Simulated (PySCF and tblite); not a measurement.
The numbers below are computed, except where a source is named.
Bond rotations in several molecules: saddles from GFN2-xTB searches, energies PBE0/pcSseg-1 + D3(BJ), IEF-PCM chloroform // GFN2-xTB, GFN2-xTB thermal terms, Eyring rates at 298.15 K with equivalent paths and no tunnelling (PySCF, tblite). ΔE(end) is the energy of the other minimum.

Q: Order these motions by free-energy barrier at 298.15 K, lowest first.
A. [CH3:1][C:2](=[O:3])/[CH:4]=[C:5](/[CH3:6])[SH:7]: rotation about the C5–S7 bond (torsion C4–C5–S7–H from 0° to 180°, rising)
B. [CH2:1]=[CH:2][N:3]([CH3:4])[C:5]([SiH3:6])=[S:7]: rotation about the C2–N3 bond (torsion C1–C2–N3–C4 from 0° to 143°, rising)
C. [CH2:1]=[CH:2]/[C:3]([CH3:4])=[CH:5]/[O:6][SiH2:7][F:8]: rotation about the C2–C3 bond (torsion C1–C2–C3–C4 from 0° to 165°, rising)
D. [CH3:1]/[C:2]([CH:3]=[O:4])=[CH:5]/[OH:6]: rotation about the C5–O6 bond (torsion C2–C5–O6–H from 0° to 180°, rising)
E. [CH3:1][C:2](=[O:3])[N:4]([CH3:5])[CH:6]([CH3:7])[CH3:8]: rotation about the C2–N4 bond (torsion C1–C2–N4–C5 from 0° to 177°, rising)

A: B (3.4 kcal/mol), C (7.1 kcal/mol), A (11.5 kcal/mol), D (15.2 kcal/mol), E (19.8 kcal/mol).

Q: Give the values.

A: 
```csv
molecule,motion,ΔE‡ (kcal/mol),ΔG‡,ΔE(end),k (s⁻¹)
[CH2:1]=[CH:2][N:3]([CH3:4])[C:5]([SiH3:6])=[S:7],"rotation about the C2–N3 bond (torsion C1–C2–N3–C4 from 0° to 143°, rising)",4.4,3.4,2.2,4.2×10¹⁰
[CH2:1]=[CH:2]/[C:3]([CH3:4])=[CH:5]/[O:6][SiH2:7][F:8],"rotation about the C2–C3 bond (torsion C1–C2–C3–C4 from 0° to 165°, rising)",7.5,7.1,4.5,7.9×10⁷
[CH3:1][C:2](=[O:3])/[CH:4]=[C:5](/[CH3:6])[SH:7],"rotation about the C5–S7 bond (torsion C4–C5–S7–H from 0° to 180°, rising)",12.5,11.5,4.3,4.5×10⁴
[CH3:1]/[C:2]([CH:3]=[O:4])=[CH:5]/[OH:6],"rotation about the C5–O6 bond (torsion C2–C5–O6–H from 0° to 180°, rising)",16.8,15.2,10.5,93
[CH3:1][C:2](=[O:3])[N:4]([CH3:5])[CH:6]([CH3:7])[CH3:8],"rotation about the C2–N4 bond (torsion C1–C2–N4–C5 from 0° to 177°, rising)",20.1,19.8,0.2,0.036
```

Such barriers can be off by 1 to 3 kcal/mol. Paths on which GFN2-xTB and DFT differ by 4 kcal/mol or more were left out.

For scale, the study of C=CN(C)C([SiH3])=S took 95 s on 1 thread of INTEL XEON PLATINUM 8581C @ 2.10GHz (shared host) (rough), peak memory 0.89 GiB, launched as `OMP_NUM_THREADS=1 python ens_run.py task.json out`.

Hardware used for the timed run behind this: one thread of Intel Xeon Platinum 8581C. The machine was shared with other jobs.
